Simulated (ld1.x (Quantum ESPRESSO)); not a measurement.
# PW91 RRKJ dataset for francium (Fr), scalar-relativistic all-electron reference.

The input file (ld1.x (Quantum ESPRESSO) 7.5):

```
&input
   title='Fr', zed=87., rel=1, dft='PW91', iswitch=3,
   config='[Rn] 6d-2 7s1 7p0',
   nld=3, rlderiv=3.85, eminld=-2.0, emaxld=5.0, deld=0.02
 /
 &inputp
   pseudotype=2, tm=.false., lloc=-1, rcloc=2.85,
   nlcc=.true., rcore=1.90,
   file_pseudopw='Fr.UPF', file_wfcaegen='ae.wfc', file_wfcncgen='nc.wfc', file_beta='beta', file_chi='chi'
 /
3
7S  1  0   1.00   0.00  3.55  3.55  0.0
7P  2  1   0.00   0.00  3.45  3.45  0.0
6D  3  2  -2.00   0.15  3.35  3.35  0.0
 &test
   configts(1)='7s1 7p0'
 /
```

Command:

```bash
ld1.x < Fr.in > Fr.out
```

Output (shortened: banner, matrices, multipoles, cross overlaps and the repeated all-electron block are left out):

```
[... start of the log left out ...]
     s(5P/5P) =  1.000000  <r> =   0.8474  <r2> =    0.8068  r(max) =   0.7859
     s(4D/4D) =  1.000000  <r> =   0.3914  <r2> =    0.1764  r(max) =   0.3576
     s(6S/6S) =  1.000000  <r> =   1.7613  <r2> =    3.4796  r(max) =   1.5826
     s(5D/5D) =  1.000000  <r> =   1.0342  <r2> =    1.2215  r(max) =   0.9018
     s(4F/4F) =  1.000000  <r> =   0.3971  <r2> =    0.1863  r(max) =   0.3156
     s(6P/6P) =  1.000000  <r> =   2.2582  <r2> =    5.7938  r(max) =   1.9330
     s(7S/7S) =  1.000000  <r> =   5.5136  <r2> =   34.8061  r(max) =   4.5795
     s(7P/7P) =  1.000000  <r> =   8.6635  <r2> =   85.5088  r(max) =   7.0929

     ------------------------ End of All-electron run ------------------------

     --------------------- Generating NC pseudopotential ---------------------

      Generating local potential from pseudized AE potential:
      Matching radius rcloc =   2.8500

      Local pseudo, rcloc= 2.884 Estimated cut-off energy=     3.03 Ry

      Computing core charge for nlcc:

       r > 1.91 : true rho core
       r < 1.91 : rho core = a sin(br)/r    a=   4.53  b=   1.25

      Integrated core pseudo-charge :  11.89
     Message from routine compute phi:
     negative determinant

      ld=   0.340050 f2ae -0.189414 faenor  0.136905
           0        1288        1287   100.39293952668399

 %%%%%%%%%%%%%%%%%%%%%%%%%%%%%%%%%%%%%%%%%%%%%%%%%%%%%%%%%%%%%%%%%%%%%%%%%%%%%%
     Error in routine compute_chi (1):
     n is too large
 %%%%%%%%%%%%%%%%%%%%%%%%%%%%%%%%%%%%%%%%%%%%%%%%%%%%%%%%%%%%%%%%%%%%%%%%%%%%%%

     stopping ...
```

The run stopped because the Bessel-function wave could not be built (negative determinant in compute_phi), and the routine for χ then failed on it.

The run took about 0.22 s on one core of a shared server CPU.
